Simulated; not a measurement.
Isolated molecules relaxed with PBE0-D4/def2-TZVP; ΔE leaves out vibrations. CBS: MP2 limit from def2 TZ/QZ plus the TZ coupled-cluster correction, frozen cores. This one scheme is used for every species. Elements past krypton have def2 core potentials. For Sn outer-core shells are correlated without core-valence functions, which leaves a few kJ/mol of doubt a bond. One conformer a species, not always the lowest.

Consider the ligand exchange at the Sn–C bond: `CC#[C][SnH3]` + `FCS` → `FC[S][SnH3]` + `C#CC`.

`CC#[C][SnH3]`:

```xyz
10

C    -1.571    0.651    1.620
C    -0.602    0.248    0.621
C     0.207   -0.088   -0.212
Sn    1.592   -0.660   -1.642
H    -1.707    1.735    1.616
H    -1.246    0.355    2.621
H    -2.542    0.187    1.430
H     0.921   -1.914   -2.579
H     3.000   -1.202   -0.850
H     1.948    0.686   -2.624
```

`FCS`:

Cartesian coordinates in Å:
```
F 0.268 -0.786 -1.284
C 0.198 -0.429 0.042
S -1.113 0.738 0.385
H 1.165 -0.021 0.335
H -0.026 -1.322 0.630
H -0.491 1.820 -0.109
```

`FC[S][SnH3]`:

Cartesian coordinates in Å:
```
F -0.750 -0.735 -1.776
C 0.077 0.350 -1.579
S -0.435 1.366 -0.187
Sn -0.074 -0.236 1.578
H 0.028 0.986 -2.465
H 1.092 -0.029 -1.441
H 0.124 0.674 3.003
H -1.405 -1.289 1.708
H 1.344 -1.088 1.158
```

`C#CC`:

Cartesian coordinates in Å:
```
C 0.847 1.359 0.570
C 0.249 0.400 0.168
C -0.473 -0.759 -0.318
H 1.377 2.210 0.927
H 0.104 -1.285 -1.082
H -0.677 -1.460 0.494
H -1.428 -0.465 -0.760
```

```tsv
level	ΔE (kcal/mol)
SCS-MP2/def2-TZVPP	-7.1
HF/def2-QZVPP	-8.0
```

Q: What does CCSD(T)/CBS give? (Best estimate.)

A: The calculation gave: -9.8 kcal/mol. The listed levels differ from it by 2.7, 1.8 kcal/mol.

Largest T1 diagnostic among the species: 0.013.

The D4 term adds −1.0 kcal/mol with B3LYP and −0.5 kcal/mol with PBE0; it sums over pairs of atoms, weighted by their polarisabilities, and B3LYP, whose exchange is more repulsive, gets the larger term.

B3LYP here is the variant with VWN-RPA as its local correlation; programs differ in this.

CCSD(T)/CBS has its own doubt, a few kJ/mol and more with outer-core shells, so smaller differences from it don't rank the levels.

Wall times of runs on species here (6 to 10 atoms): PBE0-D4/def2-TZVPP single point (4 runs), 0.75 to 3.9 s each on 2 to 4 threads; CCSD(T)/def2-TZVPP single point (4 runs), 6 s to 1.7 min each on 2 to 4 threads, plus one NVIDIA H100 GPU for one of the runs; PBE0-D4/def2-TZVP relaxation (4 runs), 4.9 to 16 s each on 2 to 4 threads, plus one NVIDIA H100 GPU for one of the runs; PBE0-D4/def2-TZVP vibrational analysis (2 runs), 21 to 38 s each on 2 to 4 threads. They ran on AMD EPYC 7R13 or Arm Neoverse V1. The hosts and some GPUs were shared, so the times are rough. The program was a development build.
